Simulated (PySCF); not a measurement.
Identify the unknown among the candidates.

All candidates are C6H8O2.

* Polarisability: 73.0 au [CAM-B3LYP/def2-SVPD]
* Dipole: 1.29 D [CAM-B3LYP/def2-SVPD]
* UV, strongest line: among the 8 lowest singlet transitions: S3 at 6.41 eV (193 nm, f = 0.067) [TDDFT CAM-B3LYP/def2-SVPD]
* UV, first state: lowest singlet excitation: 5.91 eV (210 nm, f = 0.000) [TDDFT CAM-B3LYP/def2-SVPD]
* Rotational structure: rotational constants A, B, C: 3.945, 1.354, 1.209 GHz [GFN2-xTB]
* Triplet: lowest triplet excitation (Tamm–Dancoff): 4.10 eV [TDA CAM-B3LYP/def2-SVPD]

Electronic properties: PySCF, gas phase, density fitting. Levels stand in brackets. The structure is a single GFN2-xTB conformer in the gas phase; no vibrational or solvent corrections.

Question: Which candidate is it?
A. `O=C(O)CCC1C=C1`
B. `CO[C@H]1C(=O)C=C1C`
C. `C=CC[C@@H]1CC(=O)O1`
D. `C=CC[C@@H]1COC1=O`

Answer: A. It is `O=C(O)CCC1C=C1`. Numbering: `[O:1]=[C:2]([OH:3])[CH2:4][CH2:5][CH:6]1[CH:7]=[CH:8]1`. Its formula, C6H8O2, gives 3 degrees of unsaturation: 1 ring and 2 π bonds in the structure found. The optimised geometry has point group C1 and is an asymmetric top.

The others, at the same levels:
- `C=CC[C@@H]1COC1=O` fails: its computed lowest triplet excitation (Tamm–Dancoff) is 4.51 eV (against 4.10 eV), strongest line among the 8 lowest singlet transitions is S2 at 7.48 eV (166 nm, f = 0.263) (against S3 at 6.41 eV) and static isotropic polarisability is 74.7 au (against 73.0 au).
- `CO[C@H]1C(=O)C=C1C` fails: its computed lowest singlet excitation is 3.91 eV (317 nm, f = 0.001) (against 5.91 eV), lowest triplet excitation (Tamm–Dancoff) is 3.51 eV (against 4.10 eV) and static isotropic polarisability is 76.9 au (against 73.0 au).
- `C=CC[C@@H]1CC(=O)O1` fails: its computed lowest triplet excitation (Tamm–Dancoff) is 4.49 eV (against 4.10 eV), strongest line among the 8 lowest singlet transitions is S2 at 7.47 eV (166 nm, f = 0.387) (against S3 at 6.41 eV) and static isotropic polarisability is 74.8 au (against 73.0 au).

Each candidate is one conformer, not necessarily the lowest. The conformers computed, where there is a choice (atom-mapped SMILES and torsion angles):
- `[O:1]=[C:2]([OH:3])[CH2:4][CH2:5][CH:6]1[CH:7]=[CH:8]1`: O1–C2–C4–C5 -35°, C2–C4–C5–C6 -70°, C4–C5–C6–C7 87°, H–O3–C2–O1 -1°
- `[CH2:1]=[CH:2][CH2:3][C@@H:4]1[CH2:5][O:6][C:7]1=[O:8]`: C1–C2–C3–C4 115°, C2–C3–C4–C5 -76°
- `[CH3:1][O:2][C@H:3]1[C:4](=[O:5])[CH:6]=[C:7]1[CH3:8]`: C1–O2–C3–C4 76°
- `[CH2:1]=[CH:2][CH2:3][C@@H:4]1[CH2:5][C:6](=[O:7])[O:8]1`: C1–C2–C3–C4 119°, C2–C3–C4–C5 -73°

Cost: 4 timed runs behind this (TDDFT CAM-B3LYP/def2-SVPD; inputs of 16 atoms) took 37 to 84 s of wall time each, on one thread of Intel Xeon 6975P-C (where recorded). Some hosts were shared with other jobs, which can slow a run.
